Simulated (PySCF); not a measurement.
Ga(H)3(OH2) (GaH₅O), SMILES O.[GaH3] (of its parts, which are bonded in the computed structure), neutral, multiplicity 1.

Coordinates come from a B3LYP-D3(BJ)/def2-TZVP optimisation.

The numbers are results of HF/def2-TZVPD (PySCF), not measurements.

Isolated molecule, no solvent.

```
Quantity                                                                                                        Result
---------------------------------------------------------------------------------------------  -----------------------
total energy                                                                                       -2001.04190 hartree
point group                                                                                                         Cs
highest occupied level                                                                                       -10.87 eV
lowest empty level                                                                                             1.07 eV
orbital gap                                                                                                   11.94 eV
dipole moment                                                                                                   3.74 D
quadrupole, principal values (traceless, Buckingham form, about the centre of nuclear charge)  -8.00, -3.31, 11.31 D·Å
mean static polarisability                                                                        39.6 bohr³ (5.86 Å³)
polarisability, principal values                                                                36.7, 40.7, 41.3 bohr³
```
